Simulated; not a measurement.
All-electron atom: the barium ion Ba3+ in [Kr] 4d9.75 5s2 5p5 6p0.25 (fractional occupations, a model configuration). Method: Dirac Kohn-Sham, LDA (Slater exchange, Perdew-Wang correlation), spin-unpolarised, spherical densities, finite nucleus; open shells fill j = l - 1/2 first; Fermi nuclear charge, rms radius 4.8378 fm; computed with a radial shooting solver on a logarithmic mesh with Libxc functionals.

Unscreened Slater integrals over Kohn-Sham orbitals (cm^-1). Large and small components are both included. Empty in this configuration: 6p3/2.

| integral | value |
|---|---|
| F0(6p1/2,6p1/2) | 49459 |
| F0(6p1/2,5p3/2) | 60940 |
| G2(6p1/2,5p3/2) | 5089.5 |
| F0(6p1/2,5p1/2) | 61286 |
| G0(6p1/2,5p1/2) | 3648.9 |
| F0(6p1/2,5s1/2) | 62166 |
| G1(6p1/2,5s1/2) | 5689.9 |
| F0(6p1/2,6p3/2) | 48719 |
| G2(6p1/2,6p3/2) | 26561 |
| F0(5p3/2,5p3/2) | 107770 |
| F2(5p3/2,5p3/2) | 58436 |
| F0(5p3/2,5p1/2) | 109810 |
| G2(5p3/2,5p1/2) | 59194 |
| F0(5p3/2,5s1/2) | 114930 |
| G1(5p3/2,5s1/2) | 76549 |
| F0(5p3/2,6p3/2) | 59437 |
| F2(5p3/2,6p3/2) | 17759 |
| G0(5p3/2,6p3/2) | 3572.0 |
| G2(5p3/2,6p3/2) | 4991.1 |
| F0(5p1/2,5p1/2) | 112010 |
| F0(5p1/2,5s1/2) | 117580 |
| G1(5p1/2,5s1/2) | 80520 |
| F0(5p1/2,6p3/2) | 59768 |
| G2(5p1/2,6p3/2) | 5063.5 |
| F0(5s1/2,5s1/2) | 124320 |
| F0(5s1/2,6p3/2) | 60609 |
| G1(5s1/2,6p3/2) | 6015.6 |
| F0(6p3/2,6p3/2) | 48027 |
| F2(6p3/2,6p3/2) | 26321 |

Run time: the calculation behind this took 0.14 s (wall time) on one thread (processor not recorded).
